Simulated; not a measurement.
Results of a calculation; reference values are marked as such.
Sb V, configuration [Kr] 4d10 5s1.

Level of theory: Dirac Kohn-Sham, PBE, spin-unpolarised, spherical densities, finite nucleus; Fermi nuclear charge, rms radius 4.6802 fm (a radial shooting solver on a logarithmic mesh with Libxc functionals).

Energy parts (hartree):
part                        energy
total                  -6479.89453
kinetic                 6837.54586
electron-nucleus      -15660.39139
Hartree                 2512.38011
exchange-correlation    -169.42911

Orbitals (lengths in bohr, moments of r in powers of bohr; <r^-3> diverges for s and p1/2):
orbital  occ.  eigenvalue (hartree)  <r^-3>  small-component weight
1s1/2       2             -1114.490       -                3.52e-02
2s1/2       2             -170.8893       -                7.47e-03
2p1/2       2             -159.9810       -                7.49e-03
2p3/2       4             -150.7265    4597                7.14e-03
3s1/2       2             -34.77984       -                2.18e-03
3p1/2       2             -30.31996       -                2.12e-03
3p3/2       4             -28.61209   865.5                2.02e-03
3d3/2       4             -20.73633   136.8                1.91e-03
3d5/2       6             -20.38139   127.3                1.88e-03
4s1/2       2              -7.03844       -                5.99e-04
4p1/2       2              -5.52872       -                5.39e-04
4p3/2       4              -5.21209   160.5                5.09e-04
4d3/2       4              -2.81576   18.48                3.71e-04
4d5/2       6              -2.76892   17.04                3.64e-04
5s1/2       1              -1.82902       -                1.20e-04

The highest occupied level is 5s1/2 at -49.770 eV. Summed over all electrons, <r^2> = 24.83 bohr^2, which gives a Langevin (diamagnetic) susceptibility term of -19.7 x 10^-6 cm^3/mol. The electron density at the nucleus is 2.089e+05 e/bohr^3. The density falls to 0.001 e/bohr^3 at r = 3.13 bohr. For comparison, the ionisation energy in NIST's Atomic Spectra Database is 55.0 eV (semi-empirical). In exact Kohn-Sham theory the highest level is minus the ionisation energy, but local and semilocal functionals leave it too shallow, through self-interaction and a potential that decays too fast; potentials with the right tail come closer.

Beside tabulated values, note that spin-unpolarised runs miss the spin-polarisation part of the exchange energy of open shells.

Timing: the run behind this needed 0.14 s (wall time) on one thread (processor not recorded).
